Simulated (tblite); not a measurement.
**Question.** What does the GFN2-xTB structure of InChI=1S/C6H10NPS2/c1-7(2)8(9)6-3-4-10-5-6/h3-5,8H,1-2H3 look like in three dimensions?

**Answer.** 
```xyz
20
C6H10NPS2 angstrom
C     -2.0400   -0.2724   -1.6204
N     -1.5462   -0.3572   -0.2626
C     -1.7762    0.8195    0.5476
P     -0.2402   -1.3369    0.1193
S     -0.0103   -2.8684   -1.0222
C      1.2420   -0.3089    0.3210
C      1.9795    0.1739   -0.7926
C      3.0560    0.9041   -0.4179
S      3.2017    1.0146    1.2941
C      1.7903    0.0659    1.5108
H     -1.7312   -1.1688   -2.1596
H     -1.6596    0.6117   -2.1428
H     -3.1313   -0.2275   -1.6068
H     -2.8503    1.0044    0.6150
H     -1.3849    0.6477    1.5507
H     -1.2933    1.7098    0.1296
H     -0.5499   -1.5868    1.4642
H      1.7071   -0.0372   -1.8124
H      3.7846    1.3872   -1.0383
H      1.4471   -0.1640    2.5009
```

Any rigid rotation of these coordinates is as good. Atoms count from 1 in this order. P4 (phosphorus bonded to C, N, S and H) is distorted tetrahedral (angles from 98.7° to 117.0°). The 3 C–C bonds span 1.354 Å (C7–C8, aromatic) to 1.420 Å (C6–C7, aromatic), a spread of 0.066 Å. The 5-membered ring C6–C7–C8–S9–C10 has internal angles of 91.2° to 112.5°; it is planar, 0.00 Å rms from its mean plane, widest ring torsion 0°. N2 (nitrogen bonded to 2 C and P) has angles 120.9°, 118.1° and 115.1°, sum 354.1°, 0.21 Å off the plane of its three neighbours.

Bonds between heavy atoms (Å): C1–N2 1.447, N2–C3 1.447, N2–P4 1.677, P4=S5 1.924, P4–C6 1.815, C6–C7 1.420, C7–C8 1.354, C8–S9 1.722, S9–C10 1.714, C6–C10 1.363.

The geometry is computed with GFN2-xTB (gas phase).

Point group: C1 (no symmetry element, even within 0.4 Å). Its GFN2-xTB frequencies are all real (lowest 19 cm⁻¹). One conformer, not necessarily the lowest (C1–N2–P4–S5 -28°, N2–P4–C6–C7 -79°). 3 starts were optimised and ended at 0.00, 0.07 and 0.35 kcal/mol (GFN2-xTB); the lowest of these is shown.
